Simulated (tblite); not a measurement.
Compound: C3H10FSi2 (doublet state).
Numbering: `[F:1][CH2:2][C@H:3]([SiH3:4])[CH:5][SiH3:6]` (hydrogens: H7, H8 on C2; H9 on C3; H10, H11, H12 on Si4; H13 on C5; H14, H15, H16 on Si6)

Computed with GFN2-xTB (tblite), gas phase: L-BFGS steps from a force-field or distance-geometry start until the largest atomic force falls under 0.01 eV/Å.

Step 68: E = -534.3885 eV
```
atom  x, y, z in Å  |  force x, y, z in eV/Å
F1     -2.2188   -0.9823   -1.1530   -0.009  -0.040   0.020
C2     -0.8554   -0.9897   -0.9546    0.007   0.012  -0.004
C3     -0.5160   -0.5898    0.4655    0.009   0.020  -0.003
Si4    -1.4772    1.0490    0.9046   -0.034   0.004  -0.005
C5      0.8991   -0.3123    0.6925    0.011  -0.011   0.020
Si6     2.1792    0.2890   -0.4992   -0.008  -0.027   0.005
H7     -0.4332   -0.2804   -1.6679   -0.009  -0.023  -0.061
H8     -0.5102   -2.0032   -1.1873   -0.002   0.009  -0.011
H9     -0.8812   -1.3596    1.1541   -0.011   0.026  -0.009
H10    -1.0931    2.0306   -0.1054    0.019   0.027   0.003
H11    -1.0391    1.4412    2.2434   -0.023  -0.008  -0.003
H12    -2.9126    0.7843    0.8671   -0.004  -0.001   0.028
H13     1.2022   -0.4289    1.7250    0.038   0.024  -0.007
H14     1.6021    0.7728   -1.7588   -0.016   0.001   0.011
H15     2.9424    1.3962    0.0897    0.011  -0.035   0.026
H16     3.1045   -0.8079   -0.8273    0.022   0.020  -0.010
```

Step 69: E = -534.3890 eV
```
atom  x, y, z in Å  |  force x, y, z in eV/Å
F1     -2.2174   -0.9877   -1.1511   -0.002  -0.044   0.017
C2     -0.8536   -0.9890   -0.9539   -0.001   0.012  -0.010
C3     -0.5163   -0.5878    0.4666    0.041  -0.008  -0.018
Si4    -1.4781    1.0486    0.9065   -0.009   0.030  -0.022
C5      0.8997   -0.3115    0.6933    0.004   0.006   0.010
Si6     2.1791    0.2868   -0.5014   -0.032  -0.015   0.016
H7     -0.4355   -0.2771   -1.6674   -0.013  -0.025  -0.055
H8     -0.5034   -2.0008   -1.1888   -0.009   0.024   0.001
H9     -0.8801   -1.3589    1.1543   -0.016   0.025  -0.004
H10    -1.0880    2.0319   -0.1010    0.014   0.019   0.019
H11    -1.0477    1.4370    2.2489   -0.022  -0.007  -0.006
H12    -2.9119    0.7851    0.8589   -0.034  -0.006   0.030
H13     1.2013   -0.4197    1.7269    0.039   0.017  -0.002
H14     1.5987    0.7730   -1.7590   -0.009   0.001   0.015
H15     2.9465    1.3912    0.0872    0.011  -0.034   0.025
H16     3.0991   -0.8122   -0.8313    0.037   0.005  -0.017
```

**Question.** Estimate the geometry and energy of step 70. (The exact step hangs on the optimiser's Hessian estimate; all steps are aligned on step 69, rigid shifts and turns removed.)

**Answer.** E = -534.3898 eV, largest force 0.084 eV/Å
```
atom  x, y, z in Å  |  force x, y, z in eV/Å
F1     -2.2152   -0.9960   -1.1483    0.009  -0.043   0.014
C2     -0.8508   -0.9878   -0.9532   -0.012   0.008  -0.015
C3     -0.5159   -0.5846    0.4679    0.067  -0.037  -0.034
Si4    -1.4803    1.0484    0.9092    0.021   0.057  -0.041
C5      0.9006   -0.3091    0.6944    0.001   0.026   0.002
Si6     2.1789    0.2830   -0.5049   -0.052   0.002   0.026
H7     -0.4383   -0.2732   -1.6678   -0.021  -0.027  -0.042
H8     -0.4941   -1.9974   -1.1904   -0.012   0.037   0.015
H9     -0.8786   -1.3570    1.1546   -0.020   0.022   0.002
H10    -1.0798    2.0355   -0.0925    0.005   0.008   0.039
H11    -1.0620    1.4300    2.2576   -0.020  -0.008  -0.013
H12    -2.9120    0.7850    0.8470   -0.062  -0.008   0.031
H13     1.2007   -0.4046    1.7296    0.036   0.008   0.000
H14     1.5944    0.7731   -1.7596    0.000  -0.001   0.021
H15     2.9530    1.3827    0.0836    0.011  -0.034   0.021
H16     3.0918   -0.8191   -0.8382    0.049  -0.012  -0.025
```

The energy changes by -0.0008 eV. The first-order estimate −F·Δx gives -0.0010 eV and the mean of the old and new forces, exact on a quadratic surface, -0.0008 eV. The step makes an angle of 80° with the force vector and moves no atom by more than 0.018 Å.

The cost below is that of the whole relaxation. Time: 0.95 s. Hardware: an Arm Neoverse V2 with one thread, on a shared host.
